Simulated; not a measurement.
The numbers below are computed, except where a source is named.
Task: The mean radii <r> (bohr) of the occupied orbitals of an atom or ion are listed with their occupations. Code: a radial shooting solver on a logarithmic mesh with Libxc functionals. Model: scalar-relativistic Kohn-Sham, LDA (Slater exchange, Perdew-Wang correlation), spin-unpolarised, spherical densities, finite nucleus; Fermi nuclear charge, rms radius of each element as measured or else 0.836 A^(1/3) + 0.57 fm.

| orbital | occ. | <r> |
|---|---|---|
| 1s | 2 | 0.01201 |
| 2s | 2 | 0.05035 |
| 2p | 6 | 0.04812 |
| 3s | 2 | 0.1302 |
| 3p | 6 | 0.1364 |
| 3d | 10 | 0.1246 |
| 4s | 2 | 0.2790 |
| 4p | 6 | 0.3040 |
| 4d | 10 | 0.3136 |
| 4f | 14 | 0.3020 |
| 5s | 2 | 0.5547 |
| 5p | 6 | 0.6185 |
| 5d | 10 | 0.6835 |

Name the element and its charge.

Result: Z = 100, fermium, charge +22: Fm22+ in [Xe] 4f14 5d10. The 1s radius gives Z: for a bare nucleus <r> = (2 gamma + 1)/(2Z) with gamma = sqrt(1 - (Z/c)^2), 0.01184 bohr for Z = 100, and screening makes it slightly larger (0.01201 here). The occupations add up to 78, and the charge is Z minus that.

The run behind this needed 8.3 s (wall time) on one thread (processor not recorded).
